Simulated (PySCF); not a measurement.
**How methods differ on the excitation energy of At**

At [Xe] 4f14 5d10 6s2 6p5 (2P) → At [Xe] 4f14 5d10 6s1 6p6 (2S), as a difference of total energies. Calculation: PySCF 2.14, in aug-cc-pVQZ-PP with ECP60MDF; a scalar-relativistic core potential. Correlated levels: valence: 5s2 5p6 5d10 frozen. The calculations carry no spin-orbit coupling.

| method | excitation energy (eV) |
| --- | --- |
| UHF | 14.731 |
| MP2 (valence) | 13.029 |
| SCS-MP2 (valence) | 12.812 |
| CCSD (valence) | 10.904 |
| CCSD(T) (valence) | 3.544 |

Problem. How much does correlation contribute at CCSD(T) (valence)?

Solution. 3.544 − (14.731) = -11.187 eV, measured against UHF.

The upper state lies above the first ionisation limit, where it may autoionise and the basis confines it.

The coupled-cluster amplitudes are large for the upper state (T1 above 0.03 or a double amplitude above 0.15), so a single reference is strained.
